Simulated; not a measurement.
Values are calculated unless marked as measured or tabulated.
Problem. Coulomb parameter of the 6d shell of neutral copernicium in the model configuration [Rn] 5f14 6d8 7s2 7p2, as a second difference U = [E(n + 0.5) + E(n - 0.5) - 2 E(n)] / (0.5)^2 with all orbitals relaxed. "Bare": the charge of the atom changes with n. "Screened": the 7p shell takes up the change at fixed total charge, which measures U(6d,6d) + U(7p,7p) - 2 U(6d,7p). Code: a radial shooting solver on a logarithmic mesh with Libxc functionals. Model: scalar-relativistic Kohn-Sham, LDA (Slater exchange, Perdew-Wang correlation), spin-unpolarised, spherical densities, point nucleus. Estimate both.

Solution. U(bare) = 9.352 eV, U(screened by 7p) = 2.208 eV, against the Slater integral F0(6d,6d) = 14.954 eV with frozen orbitals. The step up makes a negative ion, whose loosely bound charge lowers the bare value.

Timing: 5 timed runs behind this needed 0.23 to 0.24 s of wall time each (median 0.23 s), on one thread (processor not recorded).
